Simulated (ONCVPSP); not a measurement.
# Which change was made? (Po, ONCV)

Po (Z = 84), optimised norm-conserving Vanderbilt (ONCV), made with ONCVPSP 4.0.1 (LDA (Perdew-Wang 92), fully relativistic). Core [Xe] 4f14, reference 5d10 6s2 6p4. Waves: 6s: rc 1.95 bohr, ncon 4, nbas 9, qcut 2.7 1/bohr, 1 projector; 6p: rc 2.45 bohr, ncon 4, nbas 8, qcut 3.5 1/bohr, 2 projectors, debl 0.3 Ha; 5d: rc 1.70 bohr, ncon 4, nbas 8, qcut 9.1 1/bohr, 2 projectors, debl 3.5 Ha. Local part: polynomial inside 1.30 bohr (lpopt 2, dvloc0 6 Ha). Core correction: Teter function, fcfact 2.5, rcfact 1.3.

Open shells are filled in proportion to 2j + 1.

Cutoffs, loose and tight: the cutoffs (Ha) at which the residual kinetic energy of the hardest occupied pseudo-wave falls to 1 and 0.1 mHa per electron. They do not see the model core or the augmentation charge, which bear on the density cutoff. Test errors are all-electron minus pseudo excitation energies from the reference, over the configurations 5d10 6s2 6p3; 5d10 6s2 6p2; 5d10 6s2 6p1; 5d9 6s2 6p5; variants that change the core or the reference have their own tests.

The base gives: outcome: generated; cutoff, loose: 54 Ha; cutoff, tight: 64 Ha; bound ghosts: none; GHOST(+) flags above zero: none; largest test error (meV): -70.

(1) After one change the result is: outcome: failed: ERROR pspot: first pseudo wave function has node, program will stop. Which change was it?
A. d: rc 2.4
B. s: qcut 3.7; p: qcut 4.8; d: qcut 12.4
C. local potential polynomial inside 1.70 bohr (lpopt 5, dvloc0 -1 Ha)
D. functional PBE

Answers

(1) B. The others give: functional PBE → outcome: generated; cutoff, loose: 53 Ha; cutoff, tight: 64 Ha; bound ghosts: none; GHOST(+) flags above zero: none; largest test error (meV): -88 | local potential polynomial inside 1.70 bohr (lpopt 5, dvloc0 -1 Ha) → outcome: generated; cutoff, loose: 54 Ha; cutoff, tight: 64 Ha; bound ghosts: s; GHOST(+) flags above zero: p3/2, p1/2; largest test error (meV): -133 | d: rc 2.4 → outcome: generated; cutoff, loose: 54 Ha; cutoff, tight: 64 Ha; bound ghosts: none; GHOST(+) flags above zero: none; largest test error (meV): +43.

Run times: 5 timed runs behind this (1 unconverged or failed) lasted 0.29 to 7 s of wall time each (median 6.8 s), on one thread (processor not recorded).
